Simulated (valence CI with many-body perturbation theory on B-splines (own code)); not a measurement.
Values are calculated unless marked as measured or tabulated.
From CI to CI+MBPT in Hs IV

Level of theory: valence CI with perturbative core correlation (CI+MBPT): five valence electrons over a frozen Dirac-Fock core [Rn] 5f14, radial functions for each j: 7 s, 7 p, 8 d, 6 f, 4 g, 1 h, with the one-electron correlation potential Σ1 (screened to all orders), the two-electron term Σ2, the three-electron term Σ3, Breit, model QED; selected single and double excitations, second order for the rest, scaled by the run's own slope (own B-spline code, finite nucleus).

No measured levels were compared; by estimate terms of the open shell hold to 2 to 4 % of their energy, and close levels can change places; different configurations can be misplaced against each other by 1,000 to 8,000 cm⁻¹. Core correlation moves these levels by up to 7200 cm⁻¹, and in measured spectra 5 to 20 % of such shifts remained as error; rates that hang on mixing are uncertain with them. Among the levels kept, up to 1400 cm⁻¹ of a level comes from second order outside the variational space, and about a tenth of that is noise between levels of different J, which matters for small intervals. Only levels of the ground parity were solved; by the run's estimate the other parity begins above the list, which can be wrong where configurations are misplaced.

Each rung adds one term. CI alone is the Dirac-Coulomb CI over the frozen core; QED comes last and gives the full result, which names the levels. Energies are above (6d3/2^4 7s) J=1/2 on the same rung, in eV. A blank means that the level has no clear partner on that rung.

Levels are named by their leading jj configuration (3d3/2^4 stands for four electrons in 3d with j = 3/2), which in mixed levels can hold well under half, so a name can repeat and another be missing. Letters in brackets count levels of one name in rising energy.

| Level | CI alone |
| --- | --- |
| (6d3/2^4 6d5/2) J=5/2 | 1.345 |
| (6d3/2^3 6d5/2 7s) J=3/2 [a] | 0.9533 |
| (6d3/2^3 6d5/2 7s) J=5/2 [a] | 1.643 |
| (6d3/2^3 6d5/2^2) J=5/2 [a] | 2.473 |
| (6d3/2^3 6d5/2 7s) J=7/2 [a] | 2.013 |
| (6d3/2^3 6d5/2 7s) J=1/2 | 2.154 |
| (6d3/2^3 6d5/2 7s) J=9/2 | 2.189 |
| (6d3/2^3 6d5/2^2) J=7/2 [a] | 3.233 |
| (6d3/2^3 6d5/2 7s) J=7/2 [b] | 2.940 |
| (6d3/2^3 6d5/2^2) J=11/2 | 3.791 |
| (6d3/2^2 6d5/2^2 7s) J=1/2 [a] | 3.215 |
| (6d3/2^3 6d5/2 7s) J=3/2 [b] | 3.321 |

Task: What do these energies become with core correlation, Breit and QED?

Result: (6d3/2^4 6d5/2) J=5/2 0.6687 (-0.6760); (6d3/2^3 6d5/2 7s) J=3/2 [a] 1.157 (+0.2036); (6d3/2^3 6d5/2 7s) J=5/2 [a] 1.942 (+0.2997); (6d3/2^3 6d5/2^2) J=5/2 [a] 2.035 (-0.4375); (6d3/2^3 6d5/2 7s) J=7/2 [a] 2.353 (+0.3398); (6d3/2^3 6d5/2 7s) J=1/2 2.391 (+0.2364); (6d3/2^3 6d5/2 7s) J=9/2 2.533 (+0.3435); (6d3/2^3 6d5/2^2) J=7/2 [a] 2.957 (-0.2754); (6d3/2^3 6d5/2 7s) J=7/2 [b] 3.182 (+0.2418); (6d3/2^3 6d5/2^2) J=11/2 3.420 (-0.3714); (6d3/2^2 6d5/2^2 7s) J=1/2 [a] 3.558 (+0.3429); (6d3/2^3 6d5/2 7s) J=3/2 [b] 3.726 (+0.4047).

Task: How does the ionisation energy move along the ladder, and which term matters most?

Result: CI alone 36.729, + Σ1 37.733, + Σ2 37.783, + Σ3 37.697, + Breit 37.669, + QED 37.616 eV. The largest step is Σ1, 1.004 eV. NIST lists 37.7 ± 0.5 eV (semi-empirical).

Cost: the run behind this took 12 min of wall time on one thread of Intel Xeon at 2.3 GHz. The host was shared, so the time is rough.
